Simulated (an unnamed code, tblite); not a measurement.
Forces on Ge(NCO)H3 (CH3GeNO) at its r2SCAN-D4/def2-SVP geometry. Charge 0, multiplicity 1.

The xTB rows come from tblite.

GFN1-xTB (tblite), largest force 1.56 eV/Å:

```xyz
7
positions Å, forces eV/Å
Ge    0.244   -0.551    0.896    0.094   -0.413    0.921
N     0.027    0.228   -0.734   -0.262    0.586   -0.939
C    -0.400    0.948   -1.597   -0.287    0.442   -0.464
O    -0.784    1.630   -2.474    0.539   -0.923    1.132
H     0.528    0.555    1.918   -0.134   -0.489   -0.492
H     1.432   -1.503    0.759   -0.532    0.439    0.022
H    -1.046   -1.306    1.233    0.583    0.357   -0.180
```

GFN2-xTB (tblite), largest force 2.05 eV/Å:

```
Ge -0.013 0.011 0.005
N -0.352 0.503 -0.441
C -0.256 0.413 -0.465
O 0.713 -1.219 1.491
H -0.094 -0.297 -0.362
H -0.370 0.335 -0.066
H 0.373 0.255 -0.162
```

PBE-D4/def2-TZVP (unnamed code), largest force 0.64 eV/Å:

```
Ge -0.022 -0.039 0.174
N 0.083 0.004 -0.243
C 0.118 -0.266 0.431
O -0.208 0.371 -0.480
H 0.035 0.154 0.119
H 0.165 -0.130 -0.031
H -0.171 -0.094 0.030
```

Wall times with 7 atoms in the input: PBE-D4/def2-TZVP single point in the unnamed code, 1.1 s on 4 threads, on Intel Xeon Platinum 8581C. Each time covers all that its run computed. The hosts were shared, so the times are rough. The unnamed code was a development build.
